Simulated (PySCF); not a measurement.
PySCF job for hexane (C₆H₁₄), SMILES C(CCC)CC, M06-2X/def2-TZVP. Geometry optimised at B3LYP-D3(BJ)/def2-SVP. The values are those of a single conformer.

```python
import numpy as np
from pyscf import gto, scf, dft, lo
from pyscf.data import radii

mol = gto.M(
    atom='''
    C     2.87275704    0.88887371   -0.34695004
    C     1.85077445    0.04165086    0.40927973
    C     0.45971440    0.05560009   -0.22727543
    C    -0.56651828   -0.78990809    0.52987679
    C    -1.95357736   -0.85195384   -0.12069837
    C    -2.68539103    0.48979362   -0.18086667
    H     2.99545938    0.53420466   -1.38402443
    H     2.55713084    1.94448626   -0.39661051
    H     3.86296871    0.85934750    0.13480973
    H     2.20922643   -1.00168314    0.47460720
    H     1.77395955    0.39719599    1.45284011
    H     0.10960761    1.10070449   -0.29695503
    H     0.53172657   -0.30723986   -1.26989690
    H    -0.66545556   -0.40252940    1.56125920
    H    -0.17315369   -1.81718219    0.63165286
    H    -1.85544037   -1.26361501   -1.14184517
    H    -2.57355208   -1.57532779    0.43682307
    H    -2.79115381    0.92945300    0.82544977
    H    -3.69684482    0.37545374   -0.60204919
    H    -2.15103386    1.22239347   -0.80625687
    ''',
    basis='def2-TZVP',
    charge=0,
    spin=0,
    max_memory=1600,
    verbose=4,
)
mf = dft.RKS(mol, xc='m06-2x').density_fit(auxbasis='def2-universal-jkfit')
mf.grids.level = 4
mf.conv_tol = 1e-10
mf.max_cycle = 100
mf.kernel()
mf.analyze()

# [left out here: the lines that compute and print the populations, bond orders and multipoles]
```

Output:

```
PySCF version 2.14.0

[INPUT] verbose = 4
[INPUT] num. atoms = 20
[INPUT] num. electrons = 50
[INPUT] charge = 0
[INPUT] spin (= nelec alpha-beta = 2S) = 0
[INPUT] symmetry False subgroup None
[INPUT] Mole.unit = angstrom
[INPUT] Symbol           X                Y                Z      unit          X                Y                Z       unit  Magmom
[INPUT]  1 C      2.872757040000   0.888873710000  -0.346950040000 AA    5.428724028016   1.679727871226  -0.655640554507 Bohr   0.0
[INPUT]  2 C      1.850774450000   0.041650860000   0.409279730000 AA    3.497456828843   0.078708718253   0.773426598036 Bohr   0.0
[INPUT]  3 C      0.459714400000   0.055600090000  -0.227275430000 AA    0.868734311519   0.105068942601  -0.429488317543 Bohr   0.0
[INPUT]  4 C     -0.566518280000  -0.789908090000   0.529876790000 AA   -1.070564393760  -1.492709953678   1.001322012864 Bohr   0.0
[INPUT]  5 C     -1.953577360000  -0.851953840000  -0.120698370000 AA   -3.691726173551  -1.609959428372  -0.228086862981 Bohr   0.0
[INPUT]  6 C     -2.685391030000   0.489793620000  -0.180866670000 AA   -5.074653584064   0.925575799359  -0.341788471362 Bohr   0.0
[INPUT]  7 H      2.995459380000   0.534204660000  -1.384024430000 AA    5.660597845459   1.009500501866  -2.615427122407 Bohr   0.0
[INPUT]  8 H      2.557130840000   1.944486260000  -0.396610510000 AA    4.832276952279   3.674546484380  -0.749485242024 Bohr   0.0
[INPUT]  9 H      3.862968710000   0.859347500000   0.134809730000 AA    7.299952889664   1.623931420830   0.254753468627 Bohr   0.0
[INPUT] 10 H      2.209226430000  -1.001683140000   0.474607200000 AA    4.174832899851  -1.892906798194   0.896877624747 Bohr   0.0
[INPUT] 11 H      1.773959550000   0.397195990000   1.452840110000 AA    3.352297705557   0.750591638875   2.745469910683 Bohr   0.0
[INPUT] 12 H      0.109607610000   1.100704490000  -0.296955030000 AA    0.207128364068   2.080030030179  -0.561163678012 Bohr   0.0
[INPUT] 13 H      0.531726570000  -0.307239860000  -1.269896900000 AA    1.004817590454  -0.580599189950  -2.399757347434 Bohr   0.0
[INPUT] 14 H     -0.665455560000  -0.402529400000   1.561259200000 AA   -1.257528756469  -0.760670323085   2.950352297458 Bohr   0.0
[INPUT] 15 H     -0.173153690000  -1.817182190000   0.631652860000 AA   -0.327213051558  -3.433976657537   1.193650911198 Bohr   0.0
[INPUT] 16 H     -1.855440370000  -1.263615010000  -1.141845170000 AA   -3.506274139762  -2.387886295790  -2.157774647957 Bohr   0.0
[INPUT] 17 H     -2.573552080000  -1.575327790000   0.436823070000 AA   -4.863308598505  -2.976938079516   0.825475967192 Bohr   0.0
[INPUT] 18 H     -2.791153810000   0.929453000000   0.825449770000 AA   -5.274516272436   1.756411615655   1.559873994885 Bohr   0.0
[INPUT] 19 H     -3.696844820000   0.375453740000  -0.602049190000 AA   -6.986024234817   0.709504741044  -1.137708082616 Bohr   0.0
[INPUT] 20 H     -2.151033860000   1.222393470000  -0.806256870000 AA   -4.064864880066   2.309988874757  -1.523604670349 Bohr   0.0

nuclear repulsion = 246.567511558152
number of shells = 122
number of NR pGTOs = 388
number of NR cGTOs = 270
basis = def2-TZVP
ecp = {}


******** <class 'pyscf.df.df_jk.DFRKS'> ********
method = DFRKS
initial guess = minao
damping factor = 0
level_shift factor = 0
DIIS = <class 'pyscf.scf.diis.CDIIS'>
diis_start_cycle = 1
diis_space = 8
diis_damp = 0
SCF conv_tol = 1e-10
SCF conv_tol_grad = None
SCF max_cycles = 100
direct_scf = False
XC library pyscf.dft.libxc version 7.1.2
    S. Lehtola, C. Steigemann, M. J. T. Oliveira, and M. A. L. Marques,  SoftwareX 7, 1–5 (2018)
XC functionals = m06-2x
    Y. Zhao and D. G. Truhlar,  Theor. Chem. Acc. 120, 215 (2008)
    Y. Zhao and D. G. Truhlar,  Theor. Chem. Acc. 120, 215 (2008)
radial grids:
    Treutler-Ahlrichs [JCP 102, 346 (1995); DOI:10.1063/1.469408] (M4) radial grids

becke partition: Becke, JCP 88, 2547 (1988); DOI:10.1063/1.454033
pruning grids: <function nwchem_prune>
grids dens level: 4
symmetrized grids: False
atomic radii adjust function: <function treutler_atomic_radii_adjust>
small_rho_cutoff = 0
Set gradient conv threshold to 1e-05
Initial guess from minao.
tot grids = 391560
******** <class 'pyscf.df.df.DF'> ********
auxbasis = def2-universal-jkfit
init E= -237.487907112534
  HOMO = -0.351211071029837  LUMO = 0.0241522294400875  gap/eV = 10.21416
cycle= 1 E= -236.999307407604  delta_E= 0.489  |g|= 0.337  |ddm|= 2.83
  HOMO = -0.321002031648735  LUMO = 0.0757715944955493  gap/eV = 10.79676
cycle= 2 E= -237.014312754856  delta_E= -0.015  |g|= 0.251  |ddm|= 0.457
  HOMO = -0.369689559204057  LUMO = 0.0648613879613334  gap/eV = 11.82473
cycle= 3 E= -237.030364078276  delta_E= -0.0161  |g|= 0.0406  |ddm|= 0.221
  HOMO = -0.364475454346126  LUMO = 0.0669145402129389  gap/eV = 11.73872
cycle= 4 E= -237.030787404789  delta_E= -0.000423  |g|= 0.00739  |ddm|= 0.0395
  HOMO = -0.364757485632706  LUMO = 0.0668366868606319  gap/eV = 11.74428
[...]
pop of  4 C 3py           0.00192
pop of  4 C 3pz           0.00173
pop of  4 C 4px           0.00020
pop of  4 C 4py           0.00031
pop of  4 C 4pz           0.00025
pop of  4 C 3dxy          0.00073
pop of  4 C 3dyz          0.00071
pop of  4 C 3dz^2         0.00092
pop of  4 C 3dxz          0.00063
pop of  4 C 3dx2-y2       0.00062
pop of  4 C 4dxy          0.00027
pop of  4 C 4dyz          0.00019
pop of  4 C 4dz^2         0.00017
pop of  4 C 4dxz          0.00017
pop of  4 C 4dx2-y2       0.00015
pop of  4 C 4f-3          0.00004
pop of  4 C 4f-2          0.00022
pop of  4 C 4f-1          0.00035
pop of  4 C 4f+0          0.00037
pop of  4 C 4f+1          0.00004
pop of  4 C 4f+2          0.00010
pop of  4 C 4f+3          0.00041
pop of  5 C 1s            1.99995
pop of  5 C 2s            1.02754
pop of  5 C 3s            0.00179
pop of  5 C 4s            0.00075
pop of  5 C 5s            0.00001
pop of  5 C 2px           1.10419
pop of  5 C 2py           1.05720
pop of  5 C 2pz           1.12196
pop of  5 C 3px           0.00165
pop of  5 C 3py           0.00209
pop of  5 C 3pz           0.00162
pop of  5 C 4px           0.00028
pop of  5 C 4py           0.00027
pop of  5 C 4pz           0.00017
pop of  5 C 3dxy          0.00089
pop of  5 C 3dyz          0.00076
pop of  5 C 3dz^2         0.00089
pop of  5 C 3dxz          0.00062
pop of  5 C 3dx2-y2       0.00065
pop of  5 C 4dxy          0.00011
pop of  5 C 4dyz          0.00022
pop of  5 C 4dz^2         0.00010
pop of  5 C 4dxz          0.00012
pop of  5 C 4dx2-y2       0.00024
pop of  5 C 4f-3          0.00002
pop of  5 C 4f-2          0.00025
pop of  5 C 4f-1          0.00044
pop of  5 C 4f+0          0.00037
pop of  5 C 4f+1          0.00002
pop of  5 C 4f+2          0.00013
pop of  5 C 4f+3          0.00048
pop of  6 H 1s            0.89068
pop of  6 H 2s            0.00340
pop of  6 H 3s            0.00220
pop of  6 H 2px           0.00004
pop of  6 H 2py           0.00008
pop of  6 H 2pz           0.00061
pop of  7 H 1s            0.89071
pop of  7 H 2s            0.00339
pop of  7 H 3s            0.00220
pop of  7 H 2px           0.00007
pop of  7 H 2py           0.00064
pop of  7 H 2pz           0.00003
pop of  8 H 1s            0.88571
pop of  8 H 2s            0.00360
pop of  8 H 3s            0.00221
pop of  8 H 2px           0.00056
pop of  8 H 2py           0.00003
pop of  8 H 2pz           0.00014
pop of  9 H 1s            0.89960
pop of  9 H 2s            0.00345
pop of  9 H 3s            0.00221
pop of  9 H 2px           0.00013
pop of  9 H 2py           0.00062
pop of  9 H 2pz           0.00004
pop of  10 H 1s           0.89901
pop of  10 H 2s           0.00346
pop of  10 H 3s           0.00222
pop of  10 H 2px          0.00005
pop of  10 H 2py          0.00009
pop of  10 H 2pz          0.00064
pop of  11 H 1s           0.90286
pop of  11 H 2s           0.00298
pop of  11 H 3s           0.00218
pop of  11 H 2px          0.00012
pop of  11 H 2py          0.00065
pop of  11 H 2pz          0.00005
pop of  12 H 1s           0.90447
pop of  12 H 2s           0.00320
pop of  12 H 3s           0.00223
pop of  12 H 2px          0.00005
pop of  12 H 2py          0.00009
pop of  12 H 2pz          0.00065
pop of  13 H 1s           0.90353
pop of  13 H 2s           0.00327
pop of  13 H 3s           0.00222
pop of  13 H 2px          0.00005
pop of  13 H 2py          0.00010
pop of  13 H 2pz          0.00064
pop of  14 H 1s           0.89896
pop of  14 H 2s           0.00340
pop of  14 H 3s           0.00223
pop of  14 H 2px          0.00013
pop of  14 H 2py          0.00061
pop of  14 H 2pz          0.00005
pop of  15 H 1s           0.89949
pop of  15 H 2s           0.00348
pop of  15 H 3s           0.00221
pop of  15 H 2px          0.00005
pop of  15 H 2py          0.00015
pop of  15 H 2pz          0.00059
pop of  16 H 1s           0.89448
pop of  16 H 2s           0.00364
pop of  16 H 3s           0.00222
pop of  16 H 2px          0.00027
pop of  16 H 2py          0.00034
pop of  16 H 2pz          0.00018
pop of  17 H 1s           0.89176
pop of  17 H 2s           0.00335
pop of  17 H 3s           0.00220
pop of  17 H 2px          0.00004
pop of  17 H 2py          0.00015
pop of  17 H 2pz          0.00055
pop of  18 H 1s           0.88522
pop of  18 H 2s           0.00360
pop of  18 H 3s           0.00221
pop of  18 H 2px          0.00057
pop of  18 H 2py          0.00004
pop of  18 H 2pz          0.00012
pop of  19 H 1s           0.89034
pop of  19 H 2s           0.00318
pop of  19 H 3s           0.00215
pop of  19 H 2px          0.00017
pop of  19 H 2py          0.00035
pop of  19 H 2pz          0.00025
 [note: PySCF takes these on meta-Lowdin orbitals]
 ** Mulliken atomic charges  **
charge of    0C =     -0.32358
charge of    1C =     -0.17739
charge of    2C =     -0.18396
charge of    3C =     -0.18368
charge of    4C =     -0.17973
charge of    5C =     -0.32578
charge of    6H =      0.10298
charge of    7H =      0.10296
charge of    8H =      0.10775
charge of    9H =      0.09395
charge of   10H =      0.09452
charge of   11H =      0.09116
charge of   12H =      0.08931
charge of   13H =      0.09019
charge of   14H =      0.09463
charge of   15H =      0.09403
charge of   16H =      0.09887
charge of   17H =      0.10195
charge of   18H =      0.10825
charge of   19H =      0.10356
Dipole moment(X, Y, Z, Debye): -0.02265, -0.10158,  0.03712
Mulliken charges [-0.4266 -0.2383 -0.2948 -0.2692 -0.2405 -0.4451  0.1359  0.1357  0.1417
  0.1297  0.1292  0.1379  0.1343  0.1425  0.1362  0.1342  0.1349  0.137
  0.1429  0.1424] spin [0. 0. 0. 0. 0. 0. 0. 0. 0. 0. 0. 0. 0. 0. 0. 0. 0. 0. 0. 0.]
lowdin charges [-0.324  -0.3042 -0.2802 -0.2809 -0.3048 -0.3247  0.1206  0.1205  0.1204
  0.1355  0.136   0.1371  0.1384  0.138   0.1387  0.136   0.1362  0.1213
  0.1209  0.119 ] spin [0. 0. 0. 0. 0. 0. 0. 0. 0. 0. 0. 0. 0. 0. 0. 0. 0. 0. 0. 0.]
meta_lowdin charges [-0.3236 -0.1774 -0.184  -0.1837 -0.1797 -0.3258  0.103   0.103   0.1077
  0.0939  0.0945  0.0912  0.0893  0.0902  0.0946  0.094   0.0989  0.102
  0.1082  0.1036] spin [0. 0. 0. 0. 0. 0. 0. 0. 0. 0. 0. 0. 0. 0. 0. 0. 0. 0. 0. 0.]
IAO charges [-0.4063 -0.2375 -0.2407 -0.2411 -0.2403 -0.408   0.1313  0.1313  0.1368
  0.1228  0.1234  0.1186  0.1177  0.1186  0.1235  0.1229  0.1284  0.1302
  0.1374  0.131 ] spin [0. 0. 0. 0. 0. 0. 0. 0. 0. 0. 0. 0. 0. 0. 0. 0. 0. 0. 0. 0.]
bond order C1-C2: Mayer 0.952, Wiberg (Lowdin) 1.295
bond order C1-C3: Mayer -0.015, Wiberg (Lowdin) 0.148
bond order C2-C3: Mayer 0.948, Wiberg (Lowdin) 1.220
bond order C2-C4: Mayer -0.011, Wiberg (Lowdin) 0.147
bond order C3-C4: Mayer 0.917, Wiberg (Lowdin) 1.215
bond order C3-C5: Mayer -0.009, Wiberg (Lowdin) 0.136
bond order C4-C5: Mayer 0.944, Wiberg (Lowdin) 1.226
bond order C4-C6: Mayer -0.012, Wiberg (Lowdin) 0.138
bond order C5-C6: Mayer 0.930, Wiberg (Lowdin) 1.292
bond order C1-H7: Mayer 0.974, Wiberg (Lowdin) 0.907
bond order C1-H8: Mayer 0.975, Wiberg (Lowdin) 0.907
bond order C1-H9: Mayer 0.981, Wiberg (Lowdin) 0.910
bond order C2-H10: Mayer 0.977, Wiberg (Lowdin) 0.847
bond order C2-H11: Mayer 0.974, Wiberg (Lowdin) 0.847
bond order C3-H12: Mayer 0.973, Wiberg (Lowdin) 0.839
bond order C3-H13: Mayer 0.967, Wiberg (Lowdin) 0.841
bond order C4-H14: Mayer 0.984, Wiberg (Lowdin) 0.842
bond order C4-H15: Mayer 0.977, Wiberg (Lowdin) 0.842
bond order C5-H16: Mayer 0.980, Wiberg (Lowdin) 0.848
bond order C5-H17: Mayer 0.984, Wiberg (Lowdin) 0.849
bond order C6-H18: Mayer 0.970, Wiberg (Lowdin) 0.907
bond order C6-H19: Mayer 0.977, Wiberg (Lowdin) 0.908
bond order C6-H20: Mayer 0.976, Wiberg (Lowdin) 0.906
dipole / D [-0.0227 -0.1016  0.0371] traceless quadrupole (Buckingham) / D A [[-0.3966 -0.0354  0.0361]
 [-0.0354  0.1153  0.6233]
 [ 0.0361  0.6233  0.2813]]
ESP charges [-0.4918  0.1215  0.0696 -0.264   0.1771 -0.3949  0.1106  0.1137  0.1285
  0.0082 -0.0005  0.0208  0.0155  0.0654  0.0418 -0.0052  0.0006  0.1057
  0.0935  0.0839]
```

The run converged.

Cost: about 2.2 core-minutes (a rough figure).
